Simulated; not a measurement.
Nudged elastic band run: Th₁₈HS

Input:

```yaml
crystal:
  lattice:
    - [7.184205, 0.0, 0.0]
    - [5.388154, 9.332556, 0.0]
    - [0.0, 0.0, 18.865879]
  atoms:
    - { symbol: Th, position: [0.1666667, 0.1111111, 0.0530057] }
    - { symbol: Th, position: [0.6666667, 0.1111111, 0.0530057] }
    - { symbol: Th, position: [0.1666667, 0.4444444, 0.0530057] }
    - { symbol: Th, position: [0.6666667, 0.4444444, 0.0530057] }
    - { symbol: Th, position: [0.1666667, 0.7777778, 0.0530057] }
    - { symbol: Th, position: [0.6666667, 0.7777778, 0.0530057] }
    - { symbol: Th, position: [-0.16465735, 0.21880468, 0.19816844] }
    - { symbol: Th, position: [0.33235094, 0.2207165, 0.19848349] }
    - { symbol: Th, position: [-0.16607807, 0.55308573, 0.20141764] }
    - { symbol: Th, position: [0.33504454, 0.5528261, 0.1991781] }
    - { symbol: Th, position: [-0.16828504, 0.89027359, 0.20046565] }
    - { symbol: Th, position: [0.33322241, 0.88696136, 0.1994219] }
    - { symbol: Th, position: [0.00436228, -0.00392298, 0.34913892] }
    - { symbol: Th, position: [0.50039317, -0.0059361, 0.3481858] }
    - { symbol: Th, position: [0.00939654, 0.31767214, 0.34785519] }
    - { symbol: Th, position: [0.50847383, 0.3213821, 0.34088318] }
    - { symbol: Th, position: [-0.00163621, 0.67100733, 0.34940313] }
    - { symbol: Th, position: [0.49045207, 0.67364077, 0.35136304] }
    - { symbol: S, position: [0.84134112, 0.5440127, 0.44917374] }
    - { symbol: H, position: [0.84808066, 0.54557311, 0.52179606] }
basis:
  ecutwfc: 420.0
kpoints:
  mp_grid: { grid: [3, 2, 1] }
hamiltonian:
  xc: pbesol
scf:
  occupations: { method: gaussian, width: 0.05 }
  lower_state_search: "off"
neb:
  images: 5
  f_tol: 0.05
  initial_path: linear
  max_iterations: 41
  optimiser: lbfgs
  constraints: [{ sites: [0, 1, 2, 3, 4, 5] }]
  final_atoms:
    - { symbol: Th, position: [0.1666667, 0.1111111, 0.0530057] }
    - { symbol: Th, position: [0.6666667, 0.1111111, 0.0530057] }
    - { symbol: Th, position: [0.1666667, 0.4444444, 0.0530057] }
    - { symbol: Th, position: [0.6666667, 0.4444444, 0.0530057] }
    - { symbol: Th, position: [0.1666667, 0.7777778, 0.0530057] }
    - { symbol: Th, position: [0.6666667, 0.7777778, 0.0530057] }
    - { symbol: Th, position: [-0.16495545, 0.21949277, 0.1991781] }
    - { symbol: Th, position: [0.33392194, 0.2197524, 0.20141764] }
    - { symbol: Th, position: [-0.16677758, 0.55362803, 0.1994219] }
    - { symbol: Th, position: [0.33171497, 0.55694026, 0.20046565] }
    - { symbol: Th, position: [-0.16764905, 0.88738317, 0.19848349] }
    - { symbol: Th, position: [0.33534266, 0.88547135, 0.19816844] }
    - { symbol: Th, position: [0.00847384, -0.01195123, 0.34088318] }
    - { symbol: Th, position: [0.50939655, -0.01566119, 0.34785519] }
    - { symbol: Th, position: [-0.00954792, 0.34030744, 0.35136304] }
    - { symbol: Th, position: [0.4983638, 0.337674, 0.34940313] }
    - { symbol: Th, position: [0.00039318, 0.66073057, 0.3481858] }
    - { symbol: Th, position: [0.50436229, 0.66274369, 0.34913892] }
    - { symbol: S, position: [1.34134113, 0.21067937, 0.44917374] }
    - { symbol: H, position: [1.34808067, 0.21223978, 0.52179606] }
  order_check: true
```

Run as:

```bash
$ dft run input.yaml --threads 4 --pin off --max-ram 10240MiB --backend cpu --events-out ev --progress --plain --runs-dir out
```

Output, in part (warnings, iteration lines):

```
NEB end point (image 6): max|allowed force component| = 1.412e-2 eV/Å (the criterion of neb.relax_end_points is 1.000e-2)
NEB iter   1: max|band force component| = 9.943e0 eV/Å  barrier→ = 2.9158 eV  barrier← = 2.9158 eV  Δτ_max = 0.1616 Å  (75 SCF iters)
NEB iter   2: max|band force component| = 3.891e0 eV/Å  barrier→ = 1.2171 eV  barrier← = 1.2171 eV  Δτ_max = 0.0747 Å  (48 SCF iters)
NEB iter   3: max|band force component| = 1.309e0 eV/Å  barrier→ = 0.8188 eV  barrier← = 0.8188 eV  Δτ_max = 0.1064 Å  (44 SCF iters)
NEB iter   4: max|band force component| = 8.358e-1 eV/Å  barrier→ = 0.6080 eV  barrier← = 0.6080 eV  Δτ_max = 0.1084 Å  (47 SCF iters)
NEB iter   5: max|band force component| = 1.141e0 eV/Å  barrier→ = 0.5068 eV  barrier← = 0.5068 eV  Δτ_max = 0.0165 Å  (46 SCF iters)
NEB iter   6: max|band force component| = 7.813e-1 eV/Å  barrier→ = 0.4741 eV  barrier← = 0.4741 eV  Δτ_max = 0.0684 Å  (36 SCF iters)
NEB iter   7: max|band force component| = 1.182e0 eV/Å  barrier→ = 0.4213 eV  barrier← = 0.4213 eV  Δτ_max = 0.0206 Å  (44 SCF iters)
NEB iter   8: max|band force component| = 5.890e-1 eV/Å  barrier→ = 0.4166 eV  barrier← = 0.4166 eV  Δτ_max = 0.0425 Å  (30 SCF iters)
[... lines left out ...]
NEB iter  41: max|band force component| = 1.401e-1 eV/Å  barrier→ = 0.2901 eV  barrier← = 0.2901 eV  CI = image 4  Δτ_max = 0.0124 Å  (24 SCF iters)
Error: NEB band did not converge after 41 iterations: max|band force component| = 1.40e-1 eV/Å (threshold 5.0e-2); raise `neb.max_iterations` in a new run, which can start from the last band evaluated (`neb.initial_path`, with `crystal.atoms` and `neb.final_atoms` set to its first and last images), …
```

It did not converge within its limit. The band didn't meet its force threshold, so its energies are provisional: the largest band force was still 0.14 eV/Å, and over the last iterations the top stayed at 0.29 eV. Limits of this set-up: coarse k mesh, thin slab, slab without dipole correction, a typed lattice constant that wasn't relaxed here.

Final band (atoms are numbered from 1 in the order of the input):

```csv
image,path coordinate (Å),energy (eV),Th17–S19 (Å),Th18–S19 (Å),Th14–S19 (Å)
0,0.00,0.000,2.87,2.86,4.61
1,1.05,0.139,2.82,3.15,4.86
2,2.12,0.205,2.83,4.18,4.80
3,3.21,0.144,2.96,4.62,4.47
4,4.31,0.290,3.55,5.07,3.91
5,5.27,0.090,4.38,5.64,3.02
6,6.22,0.000,4.61,5.73,2.85
```

Run time: 54 min on 4 threads of Intel(R) Xeon(R) Platinum 8488C (Sapphire Rapids) (shared host), peak memory 6.2 GiB.
